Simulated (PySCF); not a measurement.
Computed with PBE-D3(BJ)/def2-TZVP // r2SCAN-D4/def2-TZVP in PySCF. All species are isolated molecules in the gas phase. One relaxed conformer stands for a flexible species; it need not be the lowest. Delta-SCF ions had no search for a lower state. Excitations are Tamm–Dancoff values on a coarser integration grid. The basis has no diffuse functions, so Rydberg states are missing or too high.

Reference species (SMILES): `[SiH3][SiH2][Si]1=[SiH][SiH2]1` (Si–Si–Si–Si torsion 94°) (neutral, multiplicity 1).

The vertical ionisation energy (Delta-SCF) is 7.61 eV, the HOMO–LUMO gap is 2.51 eV and the brightest of the four lowest singlets (TDA) comes out as 3.33 eV.

Changed species: `[SiH2]=[Si]1[SiH2][SiH2][SiH2]1`.

### Question
Give the shifts of the vertical ionisation energy (Delta-SCF), HOMO–LUMO gap and brightest of the four lowest singlets (TDA).

### Answer
the vertical ionisation energy (Delta-SCF) goes up by 0.05 eV, to 7.66 eV; the HOMO–LUMO gap decreases by 0.33 eV, to 2.18 eV; the brightest of the four lowest singlets (TDA) goes up by 0.21 eV, to 3.54 eV.
